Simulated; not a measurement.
Calculation: CAM-B3LYP-D3(BJ)/def2-TZVP run with an electronic-structure code. In this run the bonds changed from the drawn structure B1C=CN1. No frequencies were computed at this level; a stability line speaks of the orbitals, not of the geometry.

Input:
```yaml
crystal:
  periodic: [false, false, false]
  atoms:
    - { symbol: B, position_ang: [-0.692391, 0.832853, -0.046545] }
    - { symbol: C, position_ang: [0.910687, 0.594221, -0.040785] }
    - { symbol: C, position_ang: [0.609979, -0.697548, 0.037946] }
    - { symbol: N, position_ang: [-0.835405, -0.558556, 0.035297] }
    - { symbol: H, position_ang: [-1.487114, 1.68089, -0.09207] }
    - { symbol: H, position_ang: [1.866279, 1.07825, -0.075386] }
    - { symbol: H, position_ang: [1.141413, -1.634485, 0.09183] }
    - { symbol: H, position_ang: [-1.513447, -1.295627, 0.089713] }
basis:
  gaussian: { orbitals: def2-tzvp }
hamiltonian:
  xc: cam_b3lyp
  dispersion: d3bj
relax:
  max_steps: 150
```

Output:

```
[...]
reference -4302.93666061 eV, -158.1300056423 hartree; 14, 14 occupied and 134, 134 virtual orbitals, 860 factors
relax step   8: F+E_penalty+E_count = -4303.03120432 eV  Δ(F+E_penalty+E_count) = -3.279e-3 eV  max|allowed force component| = 2.833e-1 eV/Å  Δτ_max = 0.0305 Å  (35 SCF iters, accepted)
these checks for a lower state are left out or cut short: starts, cluster_reference, orbital_swaps, neighbouring_geometries, increment
860 factors; their error is unknown
292 factors; integrals over basis functions are off by at most 1.5e-6 eV
mean field -4302.94277589 eV, -158.1302303746 hartree, gradient 1.3e-5 eV, S^2 0.000000; 0 other end points of the search recorded, 0 dependent functions left out
reference -4302.94289121 eV, -158.1302346127 hartree; 14, 14 occupied and 134, 134 virtual orbitals, 860 factors
relax step   9: F+E_penalty+E_count = -4303.03742460 eV  Δ(F+E_penalty+E_count) = -6.220e-3 eV  max|allowed force component| = 2.179e-1 eV/Å  Δτ_max = 0.0273 Å  (37 SCF iters, accepted)
these checks for a lower state are left out or cut short: starts, cluster_reference, orbital_swaps, neighbouring_geometries, increment
860 factors; their error is unknown
292 factors; integrals over basis functions are off by at most 1.4e-6 eV
mean field -4302.95364985 eV, -158.1306299851 hartree, gradient 1.6e-5 eV, S^2 0.000000; 0 other end points of the search recorded, 0 dependent functions left out
reference -4302.95376506 eV, -158.1306342192 hartree; 14, 14 occupied and 134, 134 virtual orbitals, 860 factors
relax step  10: F+E_penalty+E_count = -4303.04823235 eV  Δ(F+E_penalty+E_count) = -1.081e-2 eV  max|allowed force component| = 4.420e-1 eV/Å  Δτ_max = 0.0436 Å  (36 SCF iters, accepted)
these checks for a lower state are left out or cut short: starts, cluster_reference, orbital_swaps, neighbouring_geometries, increment
860 factors; their error is unknown
292 factors; integrals over basis functions are off by at most 1.4e-6 eV
mean field -4302.96364403 eV, -158.1309972647 hartree, gradient 1.7e-5 eV, S^2 0.000000; 0 other end points of the search recorded, 0 dependent functions left out
reference -4302.96375889 eV, -158.1310014856 hartree; 14, 14 occupied and 134, 134 virtual orbitals, 860 factors
relax step  11: F+E_penalty+E_count = -4303.05803287 eV  Δ(F+E_penalty+E_count) = -9.801e-3 eV  max|allowed force component| = 2.003e-1 eV/Å  Δτ_max = 0.0413 Å  (36 SCF iters, accepted)
these checks for a lower state are left out or cut short: starts, cluster_reference, orbital_swaps, neighbouring_geometries, increment
860 factors; their error is unknown
292 factors; integrals over basis functions are off by at most 1.2e-6 eV
mean field evaluation 96: about -4302.9743 eV, gradient 1.4e-5 eV
mean field -4302.97426946 eV, -158.1313877420 hartree, gradient 1.5e-5 eV, S^2 0.000000; 0 other end points of the search recorded, 0 dependent functions left out
reference -4302.97438409 eV, -158.1313919546 hartree; 14, 14 occupied and 134, 134 virtual orbitals, 860 factors
relax step  12: F+E_penalty+E_count = -4303.06867643 eV  Δ(F+E_penalty+E_count) = -1.064e-2 eV  max|allowed force component| = 3.090e-1 eV/Å  Δτ_max = 0.0620 Å  (37 SCF iters, accepted)
these checks for a lower state are left out or cut short: starts, cluster_reference, orbital_swaps, neighbouring_geometries, increment
860 factors; their error is unknown
292 factors; integrals over basis functions are off by at most 8.8e-7 eV
mean field -4303.02228072 eV, -158.1331521233 hartree, gradient 1.4e-5 eV, S^2 0.000000; 0 other end points of the search recorded, 0 dependent functions left out
reference -4303.02239451 eV, -158.1331563049 hartree; 14, 14 occupied and 134, 134 virtual orbitals, 860 factors
relax step  13: F+E_penalty+E_count = -4303.11593639 eV  Δ(F+E_penalty+E_count) = -4.726e-2 eV  max|allowed force component| = 3.716e-1 eV/Å  Δτ_max = 0.1051 Å  (42 SCF iters, accepted)
these checks for a lower state are left out or cut short: starts, cluster_reference, orbital_swaps, neighbouring_geometries, increment
860 factors; their error is unknown
292 factors; integrals over basis functions are off by at most 7.7e-7 eV
mean field -4303.00182167 eV, -158.1324002670 hartree, gradient 1.5e-5 eV, S^2 0.000000; 0 other end points of the search recorded, 0 dependent functions left out
reference -4303.00193463 eV, -158.1324044182 hartree; 14, 14 occupied and 134, 134 virtual orbitals, 860 factors
relax step  14: F+E_penalty+E_count = -4303.09505657 eV  Δ(F+E_penalty+E_count) = +2.088e-2 eV  max|allowed force component| = 1.418e0 eV/Å  Δτ_max = 0.1979 Å  (41 SCF iters, rejected (line search))
these checks for a lower state are left out or cut short: starts, cluster_reference, orbital_swaps, neighbouring_geometries, increment
860 factors; their error is unknown
292 factors; integrals over basis functions are off by at most 8.0e-7 eV
mean field -4303.05725627 eV, -158.1344374511 hartree, gradient 1.3e-5 eV, S^2 0.000000; 0 other end points of the search recorded, 0 dependent functions left out
reference -4303.05736918 eV, -158.1344416002 hartree; 14, 14 occupied and 134, 134 virtual orbitals, 860 factors
relax step  15: F+E_penalty+E_count = -4303.15049549 eV  Δ(F+E_penalty+E_count) = -3.456e-2 eV  max|allowed force component| = 6.418e-1 eV/Å  Δτ_max = 0.0989 Å  (35 SCF iters, accepted)
these checks for a lower state are left out or cut short: starts, cluster_reference, orbital_swaps, neighbouring_geometries, increment
860 factors; their error is unknown
292 factors; integrals over basis functions are off by at most 7.5e-7 eV
mean field -4303.07715850 eV, -158.1351688443 hartree, gradient 2.5e-5 eV, S^2 0.000000; 0 other end points of the search recorded, 0 dependent functions left out
reference -4303.07727110 eV, -158.1351729824 hartree; 14, 14 occupied and 134, 134 virtual orbitals, 860 factors
relax step  16: F+E_penalty+E_count = -4303.17031853 eV  Δ(F+E_penalty+E_count) = -1.982e-2 eV  max|allowed force component| = 3.235e-1 eV/Å  Δτ_max = 0.0975 Å  (34 SCF iters, accepted)
these checks for a lower state are left out or cut short: starts, cluster_reference, orbital_swaps, neighbouring_geometries, increment
860 factors; their error is unknown
292 factors; integrals over basis functions are off by at most 6.9e-7 eV
mean field evaluation 128: about -4303.0542 eV, gradient 3.4e0 eV
mean field -4303.08673274 eV, -158.1355206911 hartree, gradient 1.7e-5 eV, S^2 0.000000; 0 other end points of the search recorded, 0 dependent functions left out
reference -4303.08684507 eV, -158.1355248193 hartree; 14, 14 occupied and 134, 134 virtual orbitals, 860 factors
relax step  17: F+E_penalty+E_count = -4303.17980547 eV  Δ(F+E_penalty+E_count) = -9.487e-3 eV  max|allowed force component| = 5.068e-1 eV/Å  Δτ_max = 0.0725 Å  (34 SCF iters, accepted)
these checks for a lower state are left out or cut short: starts, cluster_reference, orbital_swaps, neighbouring_geometries, increment
860 factors; their error is unknown
292 factors; integrals over basis functions are off by at most 7.0e-7 eV
mean field -4303.09147440 eV, -158.1356949440 hartree, gradient 2.2e-5 eV, S^2 0.000000; 0 other end points of the search recorded, 0 dependent functions left out
reference -4303.09158701 eV, -158.1356990823 hartree; 14, 14 occupied and 134, 134 virtual orbitals, 860 factors
relax step  18: F+E_penalty+E_count = -4303.18453393 eV  Δ(F+E_penalty+E_count) = -4.728e-3 eV  max|allowed force component| = 3.140e-1 eV/Å  Δτ_max = 0.0184 Å  (35 SCF iters, accepted)
these checks for a lower state are left out or cut short: starts, cluster_reference, orbital_swaps, neighbouring_geometries, increment
860 factors; their error is unknown
292 factors; integrals over basis functions are off by at most 7.0e-7 eV
mean field -4303.09350045 eV, -158.1357694001 hartree, gradient 1.2e-5 eV, S^2 0.000000; 0 other end points of the search recorded, 0 dependent functions left out
reference -4303.09361309 eV, -158.1357735394 hartree; 14, 14 occupied and 134, 134 virtual orbitals, 860 factors
relax step  19: F+E_penalty+E_count = -4303.18656098 eV  Δ(F+E_penalty+E_count) = -2.027e-3 eV  max|allowed force component| = 2.772e-1 eV/Å  Δτ_max = 0.0355 Å  (35 SCF iters, accepted)
these checks for a lower state are left out or cut short: starts, cluster_reference, orbital_swaps, neighbouring_geometries, increment
860 factors; their error is unknown
292 factors; integrals over basis functions are off by at most 7.1e-7 eV
mean field -4303.09724520 eV, -158.1359070171 hartree, gradient 1.3e-5 eV, S^2 0.000000; 0 other end points of the search recorded, 0 dependent functions left out
reference -4303.09735769 eV, -158.1359111508 hartree; 14, 14 occupied and 134, 134 virtual orbitals, 860 factors
relax step  20: F+E_penalty+E_count = -4303.19030804 eV  Δ(F+E_penalty+E_count) = -3.747e-3 eV  max|allowed force component| = 8.858e-2 eV/Å  Δτ_max = 0.0170 Å  (35 SCF iters, accepted)
these checks for a lower state are left out or cut short: starts, cluster_reference, orbital_swaps, neighbouring_geometries, increment
860 factors; their error is unknown
292 factors; integrals over basis functions are off by at most 7.1e-7 eV
mean field evaluation 160: about -4303.0976 eV, gradient 7.3e-3 eV
mean field -4303.09758851 eV, -158.1359196334 hartree, gradient 1.2e-5 eV, S^2 0.000000; 0 other end points of the search recorded, 0 dependent functions left out
reference -4303.09770099 eV, -158.1359237669 hartree; 14, 14 occupied and 134, 134 virtual orbitals, 860 factors
relax step  21: F+E_penalty+E_count = -4303.19064346 eV  Δ(F+E_penalty+E_count) = -3.354e-4 eV  max|allowed force component| = 4.376e-2 eV/Å  Δτ_max = 0.0065 Å  (36 SCF iters, accepted)
these checks for a lower state are left out or cut short: starts, cluster_reference, orbital_swaps, neighbouring_geometries, increment
860 factors; their error is unknown
292 factors; integrals over basis functions are off by at most 7.1e-7 eV
mean field -4303.09768808 eV, -158.1359232927 hartree, gradient 1.2e-5 eV, S^2 0.000000; 0 other end points of the search recorded, 0 dependent functions left out
reference -4303.09780055 eV, -158.1359274258 hartree; 14, 14 occupied and 134, 134 virtual orbitals, 860 factors
relax step  22: F+E_penalty+E_count = -4303.19074963 eV  Δ(F+E_penalty+E_count) = -1.062e-4 eV  max|allowed force component| = 1.880e-2 eV/Å  Δτ_max = 0.0039 Å  (36 SCF iters, accepted)
these checks for a lower state are left out or cut short: starts, cluster_reference, orbital_swaps, neighbouring_geometries, increment
860 factors; their error is unknown
292 factors; integrals over basis functions are off by at most 7.1e-7 eV
mean field -4303.09772216 eV, -158.1359245450 hartree, gradient 1.2e-5 eV, S^2 0.000000; 0 other end points of the search recorded, 0 dependent functions left out
reference -4303.09783463 eV, -158.1359286782 hartree; 14, 14 occupied and 134, 134 virtual orbitals, 860 factors
relax step  23: F+E_penalty+E_count = -4303.19078043 eV  Δ(F+E_penalty+E_count) = -3.080e-5 eV  max|allowed force component| = 1.452e-2 eV/Å  Δτ_max = 0.0012 Å  (36 SCF iters, accepted)
these checks for a lower state are left out or cut short: starts, cluster_reference, orbital_swaps, neighbouring_geometries, increment
860 factors; their error is unknown
292 factors; integrals over basis functions are off by at most 7.1e-7 eV
mean field -4303.09772172 eV, -158.1359245288 hartree, gradient 1.2e-5 eV, S^2 0.000000; 0 other end points of the search recorded, 0 dependent functions left out
reference -4303.09783420 eV, -158.1359286626 hartree; 14, 14 occupied and 134, 134 virtual orbitals, 860 factors
relax step  24: F+E_penalty+E_count = -4303.19077773 eV  Δ(F+E_penalty+E_count) = +2.699e-6 eV  max|allowed force component| = 1.211e-2 eV/Å  Δτ_max = 0.0020 Å  (36 SCF iters, rejected (line search))
these checks for a lower state are left out or cut short: starts, cluster_reference, orbital_swaps, neighbouring_geometries, increment
860 factors; their error is unknown
292 factors; integrals over basis functions are off by at most 7.1e-7 eV
mean field -4303.09772876 eV, -158.1359247873 hartree, gradient 1.2e-5 eV, S^2 0.000000; 0 other end points of the search recorded, 0 dependent functions left out
reference -4303.09784123 eV, -158.1359289207 hartree; 14, 14 occupied and 134, 134 virtual orbitals, 860 factors
relax step  25: F+E_penalty+E_count = -4303.19078588 eV  Δ(F+E_penalty+E_count) = -5.451e-6 eV  max|allowed force component| = 3.925e-3 eV/Å  Δτ_max = 0.0010 Å  (36 SCF iters, accepted)
860 factors; their error is unknown
292 factors; integrals over basis functions are off by at most 7.1e-7 eV
mean field evaluation 192: about -4303.1094 eV, gradient 2.2e-4 eV
mean field -4303.09772876 eV, -158.1359247873 hartree, gradient 1.2e-5 eV, S^2 0.000000; 1 other end points of the search recorded, 0 dependent functions left out
reference -4303.09784123 eV, -158.1359289207 hartree; 14, 14 occupied and 134, 134 virtual orbitals, 860 factors
Total energy: -4303.19089836 eV, -158.1393487071 hartree
Atom 0 at    -0.598194     0.757167    -0.169786 Å, force     0.000402     0.000402    -0.000882 eV/Å
Atom 1 at     0.908070     0.617518    -0.292181 Å, force     0.001627     0.002383    -0.000241 eV/Å
Atom 2 at     0.522312    -0.647878    -0.021170 Å, force    -0.003925    -0.003824    -0.001041 eV/Å
Atom 3 at    -0.838636    -0.685599    -0.448897 Å, force     0.000369     0.000759     0.002003 eV/Å
Atom 4 at    -1.334467     1.520186     0.362842 Å, force    -0.000324    -0.000173     0.000439 eV/Å
Atom 5 at     1.840756     1.112138    -0.097483 Å, force    -0.000125     0.000355    -0.000132 eV/Å
Atom 6 at     0.982789    -1.457955     0.538421 Å, force     0.001550     0.000065     0.001089 eV/Å
Atom 7 at    -1.482629    -1.215579     0.128253 Å, force     0.000426     0.000033    -0.001234 eV/Å
Dipole moment:     0.047410    -0.195884     0.350740 e Å
```

Cost: roughly 80 core-seconds.
